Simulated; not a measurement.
Computed with an electronic-structure code on PBE0-D4/def2-TZVP structures; ΔE is electronic, products minus reactants. CCSD(T)/CBS is the MP2 limit (def2-TZVPP, def2-QZVPP) plus CCSD(T) − MP2 in def2-TZVPP, frozen cores. This one scheme is used for every species. DFT in def2-TZVPP. No spin–orbit coupling; open shells (•) take unrestricted orbitals. One conformer a species, not always the lowest.

Reaction (homolysis of the N–Si bond): `C[Si@H](O)N[Si@@H](O)F` → `[NH][SiH](O)F`• + `C[SiH]O`•

`C[Si@H](O)N[Si@@H](O)F`:

Z-matrix (Å, degrees):
```
C
Si 1 1.852
H 1 1.093 2 111.1
H 1 1.092 2 110.3 3 119.9
H 1 1.093 2 110.9 3 -120.9
O 2 1.644 1 107.4 3 -177.1
N 2 1.743 1 109.2 3 61.6
H 2 1.486 1 112.3 3 -57.0
H 6 0.961 2 114.1 1 -172.4
Si 7 1.690 2 125.0 1 -178.4
H 7 1.009 2 116.8 1 12.9
O 10 1.643 7 104.9 2 -20.6
F 10 1.598 7 114.4 2 95.9
H 10 1.476 7 112.2 2 -144.6
H 12 0.959 10 117.5 7 148.8
```

`[NH][SiH](O)F`•:

```xyz
7

N     0.353    0.743   -1.165
Si   -0.322   -0.003    0.256
O     0.771   -1.056    0.832
F    -1.638   -0.734   -0.262
H     0.268    1.756   -1.242
H    -0.706    0.864    1.385
H     1.275   -1.570    0.197
```

`C[SiH]O`•:

Cartesian coordinates in Å:
```
C -0.634 -0.720 0.636
Si 0.830 0.066 -0.209
O 0.451 1.667 -0.405
H -0.798 -0.282 1.622
H -0.472 -1.793 0.758
H -1.537 -0.570 0.038
H 1.086 -0.572 -1.545
H 1.074 2.204 -0.895
```

```csv
level,ΔE (kcal/mol)
PBE-D4,118.9
B2PLYP,120.7
PBE,115.7
MP2/def2-TZVPP,130.6
CCSD/def2-TZVPP,121.9
CCSD(T)/def2-TZVPP,124.1
HF/def2-QZVPP,95.1
HF/CBS(def2),95.0
```

(1) What does CCSD(T)/CBS give? (Best estimate.)

Largest T1 diagnostic among the species: 0.013.

Results:

(1) Computed: +127.0 kcal/mol. The listed levels differ from it by -8.1, -6.3, -11.3, 3.6, -5.1, -2.9, -31.9, -32.0 kcal/mol.

From PBE to PBE0 (25 % exact exchange), in def2-TZVPP and without D4, ΔE moves by +2.3 kcal/mol. In def2-TZVPP, CCSD(T) changes the Hartree–Fock value by +29.0 kcal/mol (the triples alone add +2.3 kcal/mol) and MP2 changes it by +35.4 kcal/mol; breaking electron pairs costs correlation energy, which Hartree–Fock lacks.

CCSD(T)/CBS has its own doubt, a few kJ/mol and more with outer-core shells, so smaller differences from it don't rank the levels.

Wall times of runs on species here (7 to 15 atoms): PBE-D4/def2-TZVPP single point (3 runs), 2.8 to 5.5 s each on 2 threads, plus one NVIDIA H100 GPU for one of the runs; MP2/def2-QZVPP single point (2 runs), 4.8 to 11 s each on 2 threads, plus one NVIDIA H100 GPU for one of the runs; CCSD(T)/def2-QZVPP single point, 35 s on one NVIDIA H100 GPU, with 2 threads; PBE0-D4/def2-TZVP vibrational analysis (2 runs), 2.6 to 3.2 min each on 2 threads. The processor was AMD EPYC 7R13 (where recorded). Some hosts and some GPUs were shared, so the times are rough. The program was a development build.
